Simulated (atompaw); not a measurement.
## Pseudopotential generation for Os (Z = 76): PAW (atompaw), LDA (PW92), scalar-relativistic.

atompaw 4.2.0.5 input, output lines left out:

```
Os 76
LDA-PW scalarrelativistic loggrid 2001 logderivrange -2 5 176
6 6 5 4 0 0
6 1 0
5 2 6
0 0 0
c
c
c
c
c
v
c
c
c
c
v
c
c
v
c
2
3.00 2.95 2.95 2.65
y
0.6
n
y
0.8
n
y
-0.1
n
custom rrkj gramschmidtortho sinc
bessel
3.00
2.10
3.00
3.00
2.15
2.15
```

All-electron outer shells of the reference configuration (LDA (PW92), scalar-relativistic, ld1.x):

```csv
shell,level (eV),outermost node (bohr),outermost maximum (bohr)
4f,-52.29,–,0.40
5p,-51.05,0.55,1.03
5d,-6.46,0.60,1.36
6s,-6.38,1.20,2.48
6p,-1.39,1.43,3.51
```

What the tests gave:

* Cutoffs needed: 21 Ry and 40 Ry (the cutoffs (Ry, on a coarse ladder) from which the occupation-weighted sum of valence levels, in a spherical-Bessel basis at the reference potential, stays within 10 and 1 mRy of its value at 400 Ry)
* Ghost test: no extra level below or beside the all-electron valence levels (s, p, d, f tested) (spherical-Bessel basis up to 400 Ry, 20 bohr box)
* Lowest eigenvalue of the overlap operator: 0.15 (s channel)
* Overlap eigenvalues printed by atompaw (projector basis): 0.0217, 0.114, 0.506, 0.625, 3.26, 4.25
* Share of each valence orbital outside the PAW sphere: 6s 42 %, 6p 80 %, 5d 9 %

Generation and tests took about 12 s on one core of a shared server CPU.
